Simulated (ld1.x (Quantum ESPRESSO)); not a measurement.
u(r) = r·R(r): atom against pseudo-atom (Es)

Columns: radius, all-electron u(r) and pseudo u(r) of the 5f shell (level -4.53 eV) of einsteinium in the configuration [Xe] 4f14 5d10 5f11 6s2 6p6 6d0 7s2 7p0; PBE, scalar-relativistic, TM scheme, ld1.x (Quantum ESPRESSO) 7.5.

```json
{"r (bohr)": "0.125", "all-electron": "0.3474", "pseudo": "-0.0067"}
{"r (bohr)": "0.250", "all-electron": "0.4738", "pseudo": "-0.0872"}
{"r (bohr)": "0.375", "all-electron": "0.0086", "pseudo": "-0.3148"}
{"r (bohr)": "0.500", "all-electron": "-0.5003", "pseudo": "-0.6249"}
{"r (bohr)": "0.625", "all-electron": "-0.8301", "pseudo": "-0.8726"}
{"r (bohr)": "0.750", "all-electron": "-0.9780", "pseudo": "-0.9902"}
{"r (bohr)": "0.875", "all-electron": "-1.0034", "pseudo": "-1.0050"}
{"r (bohr)": "1.000", "all-electron": "-0.9610", "pseudo": "-0.9610"}
{"r (bohr)": "1.125", "all-electron": "-0.8869", "pseudo": "-0.8869"}
{"r (bohr)": "1.250", "all-electron": "-0.8016", "pseudo": "-0.8016"}
{"r (bohr)": "1.375", "all-electron": "-0.7159", "pseudo": "-0.7159"}
{"r (bohr)": "1.500", "all-electron": "-0.6351", "pseudo": "-0.6351"}
{"r (bohr)": "1.625", "all-electron": "-0.5615", "pseudo": "-0.5615"}
{"r (bohr)": "1.750", "all-electron": "-0.4957", "pseudo": "-0.4957"}
{"r (bohr)": "1.875", "all-electron": "-0.4376", "pseudo": "-0.4376"}
{"r (bohr)": "2.000", "all-electron": "-0.3866", "pseudo": "-0.3866"}
{"r (bohr)": "2.125", "all-electron": "-0.3420", "pseudo": "-0.3420"}
{"r (bohr)": "2.250", "all-electron": "-0.3030", "pseudo": "-0.3030"}
{"r (bohr)": "2.375", "all-electron": "-0.2690", "pseudo": "-0.2690"}
{"r (bohr)": "2.500", "all-electron": "-0.2393", "pseudo": "-0.2393"}
{"r (bohr)": "2.625", "all-electron": "-0.2134", "pseudo": "-0.2134"}
{"r (bohr)": "2.750", "all-electron": "-0.1907", "pseudo": "-0.1907"}
{"r (bohr)": "2.875", "all-electron": "-0.1708", "pseudo": "-0.1708"}
{"r (bohr)": "3.000", "all-electron": "-0.1533", "pseudo": "-0.1533"}
{"r (bohr)": "3.125", "all-electron": "-0.1378", "pseudo": "-0.1378"}
{"r (bohr)": "3.250", "all-electron": "-0.1242", "pseudo": "-0.1242"}
```

Question: How many radial nodes do the two functions have?

Answer: The all-electron 5f function has n − l − 1 = 1; the pseudo-wave has 0, since the states of the same l below it are removed with the core.

Question: At about which radius was the pseudo-wave matched?

Answer: 1.05 bohr, where the columns begin to agree (steps of 0.12 bohr).

Question: Is the pseudo-wave norm-conserving?

Answer: Yes: the TM scheme keeps the norm inside the radius equal to the all-electron one, which fixes the energy derivative of the logarithmic derivative at the level.

Cost: the calculation behind this took 2.7 s on one thread (processor not recorded).
